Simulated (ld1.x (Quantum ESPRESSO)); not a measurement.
PBE TM dataset for Hf (Z = 72), fully relativistic all-electron reference.

- Element: Hf (Z = 72)
- Generator: ld1.x (Quantum ESPRESSO) 7.5
- Type: norm-conserving Troullier–Martins (Kleinman–Bylander form)
- Functional: PBE
- Relativity: fully relativistic
- Frozen core: [Kr] 4d10
- Valence charge: 26
- Reference configuration: 4f14 5s2 5p6 5d2 6s2 6p0
- Partial waves: 5s (bound): rc 1.85 bohr; 5p (bound): rc 1.20 bohr; 4f (bound): rc 0.70 bohr; 5d (bound): rc 1.65 bohr
- Local potential: the d channel
- Core correction: a·sin(br)/r model core, default radius (core density twice the valence density)

Open shells are filled in proportion to 2j + 1 (rel_dist='average').

Occupied shells without a wave of their own: 6s. They enter only through the test configuration that unscreens the potential, and ld1.x also counts them in the model core charge.

All-electron outer shells of the reference configuration (PBE, scalar-relativistic, ld1.x):

| shell | level (eV) | outermost node (bohr) | outermost maximum (bohr) |
| --- | --- | --- | --- |
| 4p | -379.08 | 0.25 | 0.46 |
| 4d | -206.67 | 0.23 | 0.47 |
| 5s | -67.02 | 0.55 | 1.01 |
| 5p | -35.57 | 0.60 | 1.16 |
| 4f | -16.83 | – | 0.45 |
| 6s | -5.11 | 1.37 | 2.89 |
| 5d | -2.69 | 0.67 | 1.69 |
| 6p | -1.40 | 1.66 | 4.05 |

Task: Does the generator finish with these settings?

Result: No. ld1.x (Quantum ESPRESSO) 7.5 stopped with "run_pseudo: Errors in PS-KS equation": the pseudo-atom solver did not find the valence states with the expected number of nodes, which is the usual sign of a ghost state.

The calculation behind this lasted 0.88 s of wall time on one thread (processor not recorded).
